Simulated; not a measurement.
Species: Np3+. Configuration: [Rn] 5f4.

Method: scalar-relativistic Kohn-Sham, PBEsol, spin-polarised, spherical densities, finite nucleus; open shells are filled with parallel spins first (spin-orbit coupling, left out, can overturn this in heavy ions); Fermi nuclear charge, rms radius 5.7436 fm; computed with a radial shooting solver on a logarithmic mesh with Libxc functionals.

Energy parts (eV):
part                       energy
total                  -782056.80
kinetic                 922526.16
electron-nucleus      -1980262.11
Hartree                 288564.24
exchange-correlation    -12885.08

Orbitals (lengths in bohr, moments of r in powers of bohr; <r^-3> diverges for s and p1/2; r(max) is where P^2 peaks):
| orbital | occ. | eigenvalue (eV) | <r^-3> | r(max) | <r^2> | <1/r> |
|---|---|---|---|---|---|---|
| 1s down | 1 | -119009.6 | - | 0.007975 | 0.0002542 | 124.9 |
| 1s up | 1 | -119009.6 | - | 0.007975 | 0.0002542 | 124.9 |
| 2s up | 1 | -22367.00 | - | 0.04753 | 0.003791 | 29.46 |
| 2s down | 1 | -22366.99 | - | 0.04753 | 0.003791 | 29.46 |
| 2p up | 3 | -18533.10 | 49710 | 0.04071 | 0.003406 | 24.49 |
| 2p down | 3 | -18533.09 | 49710 | 0.04071 | 0.003406 | 24.49 |
| 3s up | 1 | -5685.936 | - | 0.1346 | 0.02428 | 10.85 |
| 3s down | 1 | -5685.552 | - | 0.1346 | 0.02427 | 10.85 |
| 3p up | 3 | -4623.895 | 12110 | 0.1376 | 0.02612 | 9.456 |
| 3p down | 3 | -4623.496 | 12110 | 0.1376 | 0.02612 | 9.456 |
| 3d up | 5 | -3713.862 | 1333 | 0.1125 | 0.02177 | 8.764 |
| 3d down | 5 | -3713.549 | 1333 | 0.1125 | 0.02177 | 8.764 |
| 4s up | 1 | -1475.892 | - | 0.2995 | 0.1118 | 4.742 |
| 4s down | 1 | -1475.628 | - | 0.2995 | 0.1118 | 4.741 |
| 4p up | 3 | -1128.856 | 3202 | 0.3205 | 0.1308 | 4.162 |
| 4p down | 3 | -1128.628 | 3201 | 0.3206 | 0.1308 | 4.162 |
| 4d up | 5 | -783.7636 | 322.0 | 0.3235 | 0.1426 | 3.760 |
| 4d down | 5 | -783.5139 | 322.0 | 0.3235 | 0.1425 | 3.760 |
| 4f up | 7 | -419.8761 | 72.28 | 0.2803 | 0.1412 | 3.418 |
| 4f down | 7 | -419.4936 | 72.28 | 0.2803 | 0.1411 | 3.418 |
| 5s up | 1 | -348.7948 | - | 0.6208 | 0.4772 | 2.145 |
| 5s down | 1 | -347.5033 | - | 0.6203 | 0.4755 | 2.150 |
| 5p up | 3 | -240.9131 | 766.1 | 0.6904 | 0.6082 | 1.848 |
| 5p down | 3 | -239.2059 | 771.4 | 0.6894 | 0.6055 | 1.853 |
| 5d up | 5 | -128.4700 | 62.90 | 0.7798 | 0.8452 | 1.534 |
| 5d down | 5 | -126.3274 | 63.49 | 0.7778 | 0.8412 | 1.540 |
| 6s up | 1 | -73.8607 | - | 1.316 | 2.274 | 0.9233 |
| 6s down | 1 | -71.6003 | - | 1.319 | 2.302 | 0.9168 |
| 6p up | 3 | -47.4448 | 129.6 | 1.566 | 3.374 | 0.7430 |
| 6p down | 3 | -45.6761 | 124.9 | 1.576 | 3.452 | 0.7331 |
| 5f up | 4 | -28.0321 | 6.468 | 1.018 | 2.156 | 0.9871 |
| 5f down | 0 | -25.7916 | 6.350 | 1.016 | 2.258 | 0.9754 |

The highest occupied level is 5f up at -28.032 eV. The spin density at the nucleus is -12.28 e/bohr^3 (1s 0.04, 2s -1.32, 3s -8.74, 4s 7.90, 5s -38.78, 6s 28.63). Summed over all electrons, <r^2> = 51.56 bohr^2, which gives a Langevin (diamagnetic) susceptibility term of -40.8 x 10^-6 cm^3/mol. For comparison, the ionisation energy in NIST's Atomic Spectra Database is 33.8 eV (semi-empirical). In exact Kohn-Sham theory the highest level is minus the ionisation energy, but local and semilocal functionals leave it too shallow, through self-interaction and a potential that decays too fast; potentials with the right tail come closer.

The run behind this needed 0.52 s of wall time on one thread (processor not recorded).
